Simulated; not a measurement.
C₇H₁₅, charge +1, singlet, at a GFN2-xTB geometry (a state made from the parent by changing its charge); MP2/STO-3G.

Input for the program:
Input:
```yaml
crystal:
  periodic: [false, false, false]
  atoms:
    - {symbol: C, position_ang: [2.93156522, -0.83185398, 1.01251503]}
    - {symbol: C, position_ang: [2.26884879, -0.23197949, -0.22489469]}
    - {symbol: C, position_ang: [1.25953278, 0.76974812, 0.00572995]}
    - {symbol: C, position_ang: [0.10591442, 0.97337014, -0.80886193]}
    - {symbol: C, position_ang: [-0.86202049, 0.07167935, 0.05920992]}
    - {symbol: C, position_ang: [-2.28172790, 0.22066413, -0.50761965]}
    - {symbol: C, position_ang: [-3.22209799, -0.67730605, 0.28378155]}
    - {symbol: H, position_ang: [2.23150466, -1.48014098, 1.53368996]}
    - {symbol: H, position_ang: [3.26479907, -0.05936472, 1.70019209]}
    - {symbol: H, position_ang: [3.79191162, -1.42769989, 0.72414742]}
    - {symbol: H, position_ang: [1.95620691, -0.99491178, -0.94376323]}
    - {symbol: H, position_ang: [3.04338467, 0.36171671, -0.75153622]}
    - {symbol: H, position_ang: [1.35630032, 1.36849555, 0.90753640]}
    - {symbol: H, position_ang: [-0.28779027, 1.98725508, -0.80767628]}
    - {symbol: H, position_ang: [0.16535363, 0.56456679, -1.81506205]}
    - {symbol: H, position_ang: [-0.86628763, 0.38496040, 1.10352167]}
    - {symbol: H, position_ang: [-0.55349450, -0.97140043, 0.00011014]}
    - {symbol: H, position_ang: [-2.60603454, 1.25815471, -0.42992019]}
    - {symbol: H, position_ang: [-2.28933410, -0.06544629, -1.55940417]}
    - {symbol: H, position_ang: [-3.25016264, -0.39503852, 1.33289034]}
    - {symbol: H, position_ang: [-4.22584045, -0.57545062, -0.12235013]}
    - {symbol: H, position_ang: [-2.93060553, -1.72162958, 0.20846343]}
basis:
  gaussian:
    orbitals: STO-3G
total_charge: 1
magnetization: {spin_polarized: false}
correlation: {method: mp2, electrons: outside_noble_gas}
accuracy: high
```

Output, abridged:

```
Functional definition: HF
1128 factors; integrals over basis functions are off by at most 3.1e-9 eV
mean field evaluation 1: about -7354.5615 eV, gradient 2.1e1 eV
mean field evaluation 2: about -7355.0162 eV, gradient 2.1e1 eV
mean field evaluation 4: about -7356.6561 eV, gradient 2.0e0 eV
mean field evaluation 8: about -7356.6702 eV, gradient 2.2e-2 eV
mean field -7356.67024905 eV, -270.3526451225 hartree, gradient 8.8e-9 eV, S^2 0.000000; 0 other end points of the search recorded, 0 dependent functions left out
7 core orbitals not correlated
reference -7356.67024905 eV, -270.3526451225 hartree; 21, 21 occupied and 22, 22 virtual orbitals, 1128 factors
second order -9.81937235 eV of doubles, -0.00000000 eV of singles
Total energy: -7366.48962140 eV, -270.7135004004 hartree
```
